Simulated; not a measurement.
Values are calculated unless marked as measured or tabulated.
Hs16+, 92 electrons, occupied as [Xe] 4f14 5d10 5f6 6s1.5 6p6 6d0.5 (fractional occupations, a model configuration).

Code: a radial shooting solver on a logarithmic mesh with Libxc functionals. Model: scalar-relativistic Kohn-Sham, OLYP, spin-polarised, spherical densities, finite nucleus; open shells are filled with parallel spins first (spin-orbit coupling, left out, can overturn this in heavy ions); Fermi nuclear charge, rms radius 5.97 fm (estimated from 0.836 A^(1/3) + 0.57 fm).

Energy parts (eV):
part                       energy
total                 -1155045.69
kinetic                1484116.10
electron-nucleus      -3005506.51
Hartree                 383591.94
exchange-correlation    -17247.22

Orbitals (lengths in bohr, moments of r in powers of bohr; <r^-3> diverges for s and p1/2; r(90%) holds 90 % of the orbital's charge):
| orbital | occ. | eigenvalue (eV) | <1/r> | r(90%) | <r^-3> |
|---|---|---|---|---|---|
| 1s up | 1 | -174459.9 | 170.6 | 0.0199 | - |
| 1s down | 1 | -174459.8 | 170.6 | 0.0199 | - |
| 2s up | 1 | -35187.43 | 40.30 | 0.0696 | - |
| 2s down | 1 | -35187.21 | 40.30 | 0.0696 | - |
| 2p up | 3 | -27200.91 | 29.84 | 0.0717 | 97390 |
| 2p down | 3 | -27200.69 | 29.84 | 0.0717 | 97390 |
| 3s up | 1 | -9600.922 | 14.50 | 0.169 | - |
| 3s down | 1 | -9598.998 | 14.50 | 0.169 | - |
| 3p up | 3 | -7457.102 | 11.66 | 0.185 | 25230 |
| 3p down | 3 | -7454.988 | 11.66 | 0.185 | 25240 |
| 3d up | 5 | -6051.813 | 10.56 | 0.175 | 2339 |
| 3d down | 5 | -6050.054 | 10.56 | 0.175 | 2340 |
| 4s up | 1 | -2937.526 | 6.364 | 0.350 | - |
| 4s down | 1 | -2936.159 | 6.362 | 0.350 | - |
| 4p up | 3 | -2241.037 | 5.278 | 0.391 | 7229 |
| 4p down | 3 | -2239.809 | 5.278 | 0.391 | 7228 |
| 4d up | 5 | -1705.351 | 4.739 | 0.412 | 629.5 |
| 4d down | 5 | -1703.946 | 4.740 | 0.412 | 629.6 |
| 4f up | 7 | -1194.204 | 4.394 | 0.406 | 147.9 |
| 4f down | 7 | -1192.197 | 4.394 | 0.406 | 147.9 |
| 5s up | 1 | -989.1621 | 3.023 | 0.678 | - |
| 5s down | 1 | -983.7464 | 3.031 | 0.676 | - |
| 5p up | 3 | -755.3379 | 2.530 | 0.775 | 2082 |
| 5p down | 3 | -748.9093 | 2.536 | 0.774 | 2094 |
| 5d up | 5 | -557.8573 | 2.194 | 0.875 | 164.5 |
| 5d down | 5 | -550.9644 | 2.198 | 0.874 | 165.3 |
| 6s up | 1 | -406.3089 | 1.511 | 1.27 | - |
| 6s down | 0.5 | -400.7267 | 1.499 | 1.28 | - |
| 5f up | 6 | -370.5939 | 1.848 | 1.02 | 30.86 |
| 5f down | 0 | -363.6704 | 1.847 | 1.03 | 30.87 |
| 6p up | 3 | -327.3186 | 1.276 | 1.46 | 616.3 |
| 6p down | 3 | -323.1582 | 1.262 | 1.47 | 599.6 |
| 6d up | 0.5 | -255.8697 | 1.089 | 1.70 | 46.94 |
| 6d down | 0 | -252.9673 | 1.076 | 1.72 | 45.51 |
| 7s up | 0 | -218.5313 | 0.8466 | 2.19 | - |
| 7s down | 0 | -216.9400 | 0.8400 | 2.20 | - |
| 7p up | 0 | -187.0641 | 0.7336 | 2.47 | 233.2 |
| 7p down | 0 | -185.8914 | 0.7293 | 2.48 | 229.7 |

The highest occupied level is 6d up at -255.87 eV. The configuration is held as typed, so some empty levels lie below it. Summed over all electrons, <r^2> = 22.74 bohr^2, which gives a Langevin (diamagnetic) susceptibility term of -18 x 10^-6 cm^3/mol. The density falls to 0.001 e/bohr^3 at r = 2.25 bohr. The spin density at the nucleus is 5975 e/bohr^3 (1s 15, 2s -20, 3s -110, 4s 90, 5s -253, 6s 6252).

Timing: the calculation behind this took 0.33 s (wall time) on one thread of Arm Neoverse V2. The host was shared, so the time is rough.
